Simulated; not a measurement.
```yaml
crystal:
  periodic: [false, false, false]
  atoms:
    - {symbol: Al, position_ang: [2.460020, -0.321835, 0.106307]}
    - {symbol: Al, position_ang: [0.970077, 2.099155, -0.327111]}
    - {symbol: Al, position_ang: [0.466342, -2.392242, 0.193556]}
    - {symbol: Al, position_ang: [-2.045643, -1.094611, -0.284550]}
    - {symbol: Al, position_ang: [-1.722396, 1.617808, 0.301225]}
    - {symbol: As, position_ang: [-1.278309, -3.153994, -1.080295]}
    - {symbol: As, position_ang: [2.384362, -2.181005, 1.473269]}
    - {symbol: As, position_ang: [2.999665, 1.429534, -1.269519]}
    - {symbol: As, position_ang: [-0.545317, 3.617932, 0.504650]}
    - {symbol: As, position_ang: [-3.688812, 0.379257, 0.382468]}
basis:
  gaussian: {orbitals: def2-TZVPD, initial_orbitals: start.molden}
total_charge: -1
magnetization: {spin_polarized: true, initial_magnetization: 1}
hamiltonian: {xc: pbe0, dispersion: d4}
scf: {omitted_lower_state_checks: [starts]}
output: {orbitals: {seedname: orbitals}}
```

The file start.molden holds the orbitals of an earlier run on this structure, at another level or in another basis.

```sh
$ dft run in.yaml --threads 4 --pin off --events-out ev --progress --plain --max-ram 6963MiB
```

(1) Does this run fit into the memory that it is given?

Answers

(1) No. It has 485 basis functions, and the program plans for 10 GiB where 7 GiB are given.

Timing: the PBE0-D4/def2-TZVPD single point behind this (10 atoms in its input) lasted 9 s of wall time on 4 threads of Intel Xeon Platinum 8488C. The host was shared, so the time is rough. The program was a development build.
